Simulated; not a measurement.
Task: The moscovium ion Mc11+ is in [Rn] 5f14 6d4. Calculated with a radial shooting solver on a logarithmic mesh with Libxc functionals: scalar-relativistic Kohn-Sham, BLYP, spin-polarised, spherical densities, finite nucleus; Fermi nuclear charge, rms radius of each element as measured or else 0.836 A^(1/3) + 0.57 fm. Open shells are filled with parallel spins first. One electron is removed from 6d, 6p, 6s, 5f in turn, with full relaxation. Which removal costs least, and what does each cost?

Result: 6d 180.89 eV; 6p 251.74 eV; 5f 290.20 eV; 6s 349.07 eV. The 6d electron leaves first.

Run times: 5 timed runs behind this needed 0.45 to 0.47 s of wall time each (median 0.45 s), on one thread (processor not recorded).
